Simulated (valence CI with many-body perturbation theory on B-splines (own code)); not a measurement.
E1 transitions of Og103+

Calculated by relativistic CI+MBPT: five valence electrons over a frozen Dirac-Fock core [Ne], radial functions for each j: 11 s, 11 p, 10 d, 8 f, 5 g, 2 h, with the one-electron correlation potential Σ1 (screened to all orders), the two-electron term Σ2, the three-electron term Σ3, Breit, model QED; selected single and double excitations, second order for the rest, scaled by the run's own slope (own B-spline code, finite nucleus).

The last digits are not significant, and no measured levels were compared; by estimate large intervals hold to a few tenths of a per cent, small ones and those within an open d or f shell to about a per cent. Among the levels kept, up to 4400 cm⁻¹ of a level comes from second order outside the variational space, and about a tenth of that is noise between levels of different J, which matters for small intervals. The start configuration was taken from a lighter ion of the sequence.

Lines 101 to 150 of 600 in falling wavelength, among levels below 712.03 Ry, chosen from the strongest by gf and those to the six lowest levels. Wavelengths and rates use the calculated energies. Electric multipoles are in the length gauge, E1 and E2 with the static RPA response of the core. Weak lines are less certain than strong ones. Lines between different terms over intervals too small for the method are left out, as are lines whose strength nearly cancels. The highest levels of a list are the least certain.

Levels are named by their leading jj configuration (3d3/2^4 stands for four electrons in 3d with j = 3/2), which in mixed levels can hold well under half, so a name can repeat and another be missing. Letters in brackets count levels of one name in rising energy.

| λ vac (Å) | Upper | Lower | A (s⁻¹) | S (a.u.) with core polarisation | S without |
| --- | --- | --- | --- | --- | --- |
| 11.14 | (3s 3p1/2 3p3/2^2 3d5/2) J=1/2 [a] | (3s 3p1/2 3p3/2^3) J=3/2 [a] | 1.98e+12 | 2.71e-03 | 2.73e-03 |
| 11.14 | (3s 3p1/2 3p3/2^2 3d5/2) J=7/2 [b] | (3s 3p1/2 3p3/2^3) J=5/2 | 6.39e+11 | 3.49e-03 | 3.51e-03 |
| 11.13 | (3s^2 3p1/2 3p3/2 3d5/2) J=3/2 [a] | (3s^2 3p1/2 3p3/2^2) J=5/2 | 3.38e+11 | 9.21e-04 | 9.28e-04 |
| 11.13 | (3s^2 3p1/2 3d5/2^2) J=7/2 | (3s^2 3p1/2 3p3/2 3d5/2) J=5/2 [b] | 6.91e+12 | 3.76e-02 | 3.79e-02 |
| 11.13 | (3s^2 3p1/2 3d5/2^2) J=9/2 | (3s^2 3p1/2 3p3/2 3d5/2) J=7/2 [b] | 6.84e+12 | 4.65e-02 | 4.68e-02 |
| 11.13 | (3s^2 3p1/2 3d5/2^2) J=5/2 | (3s^2 3p1/2 3p3/2 3d5/2) J=3/2 [b] | 2.63e+12 | 1.07e-02 | 1.08e-02 |
| 11.09 | (3s 3p1/2^2 3d5/2^2) J=7/2 | (3s 3p1/2^2 3p3/2 3d5/2) J=5/2 [b] | 4.72e+12 | 2.54e-02 | 2.56e-02 |
| 11.07 | (3s^2 3p1/2 3p3/2 3d5/2) J=5/2 [a] | (3s^2 3p1/2 3p3/2^2) J=5/2 | 2.41e+12 | 9.67e-03 | 9.74e-03 |
| 11.06 | (3s^2 3p1/2 3d3/2 3d5/2) J=7/2 [a] | (3s^2 3p1/2 3p3/2 3d3/2) J=7/2 | 1.09e+12 | 5.83e-03 | 5.87e-03 |
| 11.05 | (3s 3p1/2^2 3d3/2 3d5/2) J=5/2 [b] | (3s 3p1/2^2 3p3/2 3d3/2) J=5/2 [b] | 6.00e+11 | 2.40e-03 | 2.42e-03 |
| 11.04 | (3s 3p1/2^2 3d3/2 3d5/2) J=7/2 [a] | (3s 3p1/2^2 3p3/2 3d3/2) J=7/2 | 5.56e+11 | 2.95e-03 | 2.97e-03 |
| 11.04 | (3s 3p1/2 3p3/2^2 3d5/2) J=3/2 [c] | (3s 3p1/2 3p3/2^3) J=3/2 [b] | 8.47e+11 | 2.25e-03 | 2.26e-03 |
| 11.04 | (3s 3p1/2 3p3/2^2 3d5/2) J=3/2 [b] | (3s 3p1/2 3p3/2^3) J=5/2 | 2.43e+12 | 6.45e-03 | 6.50e-03 |
| 11.03 | (3s 3p1/2^2 3d5/2^2) J=9/2 | (3s 3p1/2^2 3p3/2 3d5/2) J=7/2 [a] | 5.38e+12 | 3.57e-02 | 3.59e-02 |
| 11.03 | (3s 3p1/2^2 3d5/2^2) J=3/2 | (3s 3p1/2^2 3p3/2 3d5/2) J=3/2 [b] | 1.59e+12 | 4.20e-03 | 4.23e-03 |
| 11.02 | (3s 3p1/2^2 3d3/2 3d5/2) J=3/2 [b] | (3s 3p1/2^2 3p3/2 3d3/2) J=1/2 [b] | 1.44e+12 | 3.81e-03 | 3.84e-03 |
| 11.01 | (3s^2 3p1/2 3d3/2 3d5/2) J=5/2 [b] | (3s^2 3p1/2 3p3/2 3d3/2) J=3/2 [b] | 4.51e+12 | 1.78e-02 | 1.79e-02 |
| 11.00 | (3s 3p1/2 3p3/2^2 3d5/2) J=3/2 [c] | (3s 3p1/2 3p3/2^3) J=1/2 | 1.26e+12 | 3.32e-03 | 3.34e-03 |
| 10.99 | (3s 3p1/2^2 3d5/2^2) J=3/2 | (3s 3p1/2^2 3p3/2 3d5/2) J=1/2 | 2.23e+12 | 5.84e-03 | 5.88e-03 |
| 10.99 | (3s 3p1/2^2 3d5/2^2) J=3/2 | (3s 3p1/2^2 3p3/2 3d5/2) J=5/2 [b] | 1.01e+12 | 2.65e-03 | 2.67e-03 |
| 10.98 | (3s^2 3p1/2 3p3/2 3d5/2) J=3/2 [a] | (3s^2 3p1/2 3p3/2^2) J=3/2 | 3.06e+12 | 8.00e-03 | 8.06e-03 |
| 10.97 | (3s 3p1/2^2 3d3/2 3d5/2) J=7/2 [b] | (3s 3p1/2^2 3p3/2 3d3/2) J=5/2 [b] | 2.89e+12 | 1.50e-02 | 1.51e-02 |
| 10.96 | (3s 3p1/2^2 3d3/2 3d5/2) J=5/2 [b] | (3s 3p1/2^2 3p3/2 3d3/2) J=3/2 [b] | 2.36e+12 | 9.20e-03 | 9.27e-03 |
| 10.95 | (3s^2 3p1/2 3d5/2^2) J=5/2 | (3s^2 3p1/2 3p3/2 3d5/2) J=7/2 [b] | 1.30e+12 | 5.05e-03 | 5.08e-03 |
| 10.92 | (3s 3p1/2 3p3/2^2 3d5/2) J=5/2 [a] | (3s 3p1/2 3p3/2^3) J=3/2 [a] | 1.18e+12 | 4.56e-03 | 4.59e-03 |
| 10.92 | (3s^2 3p1/2 3p3/2 3d5/2) J=5/2 [a] | (3s^2 3p1/2 3p3/2^2) J=3/2 | 9.26e+11 | 3.57e-03 | 3.59e-03 |
| 10.92 | (3s^2 3p1/2 3d5/2^2) J=3/2 | (3s^2 3p1/2 3p3/2 3d5/2) J=5/2 [b] | 8.82e+11 | 2.26e-03 | 2.28e-03 |
| 10.92 | (3s 3p1/2^2 3p3/2 3d5/2) J=5/2 [a] | (3s 3p1/2^2 3p3/2^2) J=5/2 | 3.38e+12 | 1.30e-02 | 1.31e-02 |
| 10.91 | (3s 3p1/2 3p3/2^2 3d5/2) J=1/2 [c] | (3s 3p1/2 3p3/2^3) J=3/2 [b] | 2.64e+12 | 3.38e-03 | 3.41e-03 |
| 10.91 | (3s 3p1/2^2 3d3/2 3d5/2) J=1/2 | (3s 3p1/2^2 3p3/2 3d3/2) J=1/2 [b] | 3.37e+12 | 4.32e-03 | 4.35e-03 |
| 10.88 | (3s^2 3p1/2 3d3/2 3d5/2) J=5/2 [a] | (3s^2 3p1/2 3p3/2 3d3/2) J=3/2 [a] | 3.21e+12 | 1.22e-02 | 1.23e-02 |
| 10.88 | (3s^2 3p1/2^2 3d5/2) J=5/2 | (3s^2 3p1/2^2 3p3/2) J=3/2 | 4.90e+12 | 1.87e-02 | 1.88e-02 |
| 10.88 | (3s^2 3p1/2 3p3/2 3d5/2) J=3/2 [b] | (3s^2 3p1/2 3p3/2^2) J=1/2 | 4.65e+12 | 1.18e-02 | 1.19e-02 |
| 10.88 | (3s^2 3p1/2 3d3/2 3d5/2) J=7/2 [a] | (3s^2 3p1/2 3p3/2 3d3/2) J=5/2 [a] | 3.87e+12 | 1.97e-02 | 1.98e-02 |
| 10.87 | (3s 3p1/2 3p3/2^2 3d5/2) J=1/2 [c] | (3s 3p1/2 3p3/2^3) J=1/2 | 3.55e+12 | 4.51e-03 | 4.54e-03 |
| 10.87 | (3s^2 3p1/2 3d5/2^2) J=5/2 | (3s^2 3p1/2 3p3/2 3d5/2) J=5/2 [b] | 4.65e+11 | 1.77e-03 | 1.78e-03 |
| 10.86 | (3s^2 3p1/2 3p3/2 3d5/2) J=1/2 | (3s^2 3p1/2 3p3/2^2) J=1/2 | 5.44e+12 | 6.87e-03 | 6.92e-03 |
| 10.85 | (3s 3p1/2^2 3p3/2 3d5/2) J=1/2 | (3s 3p1/2^2 3p3/2^2) J=1/2 | 4.51e+12 | 5.69e-03 | 5.73e-03 |
| 10.85 | (3s 3p1/2^2 3d5/2^2) J=5/2 | (3s 3p1/2^2 3p3/2 3d5/2) J=3/2 [a] | 1.17e+12 | 4.42e-03 | 4.45e-03 |
| 10.84 | (3s 3p1/2^2 3d3/2 3d5/2) J=7/2 [a] | (3s 3p1/2^2 3p3/2 3d3/2) J=5/2 [a] | 4.02e+12 | 2.02e-02 | 2.04e-02 |
| 10.84 | (3s^2 3p1/2 3d3/2 3d5/2) J=9/2 | (3s^2 3p1/2 3p3/2 3d3/2) J=7/2 | 4.92e+12 | 3.09e-02 | 3.12e-02 |
| 10.84 | (3s 3p1/2^2 3d5/2^2) J=7/2 | (3s 3p1/2^2 3p3/2 3d5/2) J=7/2 [b] | 2.31e+12 | 1.16e-02 | 1.17e-02 |
| 10.84 | (3s^2 3p1/2 3d3/2 3d5/2) J=3/2 [b] | (3s^2 3p1/2 3p3/2 3d3/2) J=3/2 [b] | 1.22e+12 | 3.06e-03 | 3.08e-03 |
| 10.84 | (3s 3p1/2 3p3/2^2 3d5/2) J=3/2 [d] | (3s 3p1/2 3p3/2^3) J=3/2 [b] | 5.21e+12 | 1.31e-02 | 1.32e-02 |
| 10.84 | (3s^2 3p1/2 3p3/2 3d5/2) J=5/2 [b] | (3s^2 3p1/2 3p3/2^2) J=5/2 | 1.36e+12 | 5.14e-03 | 5.18e-03 |
| 10.83 | (3s 3p1/2^2 3d3/2^2) J=3/2 | (3s^2 3p1/2 3p3/2^2) J=1/2 | 8.69e+10 | 2.18e-04 | 2.19e-04 |
| 10.82 | (3s 3p1/2^2 3d3/2 3d5/2) J=5/2 [a] | (3s 3p1/2^2 3p3/2 3d3/2) J=3/2 [a] | 3.95e+12 | 1.48e-02 | 1.49e-02 |
| 10.81 | (3s 3p1/2^2 3p3/2 3d5/2) J=3/2 [b] | (3s 3p1/2^2 3p3/2^2) J=1/2 | 3.98e+12 | 9.95e-03 | 1.00e-02 |
| 10.81 | (3s 3p1/2 3p3/2^2 3d5/2) J=3/2 [a] | (3s 3p1/2 3p3/2^3) J=3/2 [a] | 4.19e+12 | 1.05e-02 | 1.05e-02 |
| 10.80 | (3s^2 3p1/2 3d3/2 3d5/2) J=3/2 [a] | (3s^2 3p1/2 3p3/2 3d3/2) J=1/2 [a] | 1.81e+12 | 4.51e-03 | 4.54e-03 |

Timing: the calculation behind this needed 3 min on one thread of Arm Neoverse V1. The host was shared with other jobs.
